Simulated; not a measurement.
The numbers below are computed, except where a source is named.
Species: Mg+. Configuration: [Ne] 3s1.

Level of theory: non-relativistic Kohn-Sham, PBEsol, spin-polarised, spherical densities, point nucleus; open shells are filled with parallel spins first (a radial shooting solver on a logarithmic mesh with Libxc functionals).

Energy parts (eV):
part                      energy
total                  -5421.617
kinetic                 5410.920
electron-nucleus      -12908.892
Hartree                 2503.024
exchange-correlation    -426.670

Orbitals (lengths in bohr, moments of r in powers of bohr; <r^-3> diverges for s and p1/2):
orbital  occ.  eigenvalue (eV)  <r^-3>     <r^4>    <r^2>
1s up       1        -1263.299       -  0.001392  0.02316
1s down     1        -1263.220       -  0.001392  0.02316
2s up       1         -88.3082       -    0.6666   0.5898
2s down     1         -88.1698       -    0.6597   0.5878
2p up       3         -55.5976   25.40    0.8874   0.6106
2p down     3         -55.4418   25.48    0.8641   0.6054
3s up       1         -11.8683       -     126.9    8.832
3p up       0          -7.4771   1.245     304.8    13.48

The highest occupied level is 3s up at -11.868 eV. The electron density at the nucleus is 1091 e/bohr^3. The spin density at the nucleus is 2.184 e/bohr^3 (1s 0.040, 2s -0.037, 3s 2.182), a Fermi contact field of 115 T. Summed over all electrons, <r^2> = 13.70 bohr^2, which gives a Langevin (diamagnetic) susceptibility term of -10.9 x 10^-6 cm^3/mol. For comparison, the ionisation energy in NIST's Atomic Spectra Database is 15.035 eV (measured). In exact Kohn-Sham theory the highest level is minus the ionisation energy, but local and semilocal functionals leave it too shallow, through self-interaction and a potential that decays too fast; potentials with the right tail come closer.

Time and hardware: the calculation behind this took 0.1 s of wall time on one thread (processor not recorded).
